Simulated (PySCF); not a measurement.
# Am⁷⁴⁺ (americium, charge +74) across methods

[Ar] 3d3, high-spin 4F determinant. Computed with PySCF 2.14 in an even-tempered Gaussian basis (17 s from 25 bohr⁻², ratio 2.5; 13 p from 32 bohr⁻², ratio 2.5; 7 d from 32 bohr⁻², ratio 2.5; 4 f from 120 bohr⁻², ratio 2.7; 3 g from 170 bohr⁻², ratio 2.7), with the spin-free X2C one-electron Hamiltonian (Gaussian nucleus).

```csv
method,E (hartree),mean ε 3p α (eV),mean ε 3p β (eV),mean ε 3d α (eV),Σ⟨r²⟩ (bohr²),⟨S²⟩
M06-L,-24042.13,-10248.3,-10219.5,-9364.3,0.2498,3.750
PBE,-24044.25,-10235.1,-10210.6,-9354.4,0.2500,3.750
TPSS,-24044.08,-10238.3,-10212.7,-9354.5,0.2500,3.750
PBE0,-24043.34,-10263.6,-10231.8,-9379.4,0.2500,3.750
LDA,-24026.16,-10231.9,-10207.3,-9351.1,0.2501,3.750
UHF,-24039.55744,-10347.2,-10292.9,-9452.8,0.2500,3.750
r2SCAN,-24043.64,-10248.1,-10218.5,-9364.8,0.2500,3.750
```

Spin-orbit coupling is strong in this species (close to jj coupling), so the high-spin LS determinant is a model state, not a physical level.
